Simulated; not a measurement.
The numbers below are computed, except where a source is named.
Task: Coulomb parameter of the 6d shell of the dubnium ion Db2+ in the model configuration [Rn] 5f14 6d2 7s1, as a second difference U = [E(n + 0.5) + E(n - 0.5) - 2 E(n)] / (0.5)^2 with all orbitals relaxed. "Bare": the charge of the atom changes with n. "Screened": the 7s shell takes up the change at fixed total charge, which measures U(6d,6d) + U(7s,7s) - 2 U(6d,7s). Level of theory: scalar-relativistic Kohn-Sham, PBEsol, spin-unpolarised, spherical densities, finite nucleus; Fermi nuclear charge, rms radius 5.96 fm (estimated from 0.836 A^(1/3) + 0.57 fm) (a radial shooting solver on a logarithmic mesh with Libxc functionals). Estimate both.

Result: U(bare) = 9.513 eV, U(screened by 7s) = 0.329 eV, against the Slater integral F0(6d,6d) = 11.415 eV with frozen orbitals.

Time and hardware: 5 timed runs behind this needed 0.19 s of wall time each, on one thread (processor not recorded).
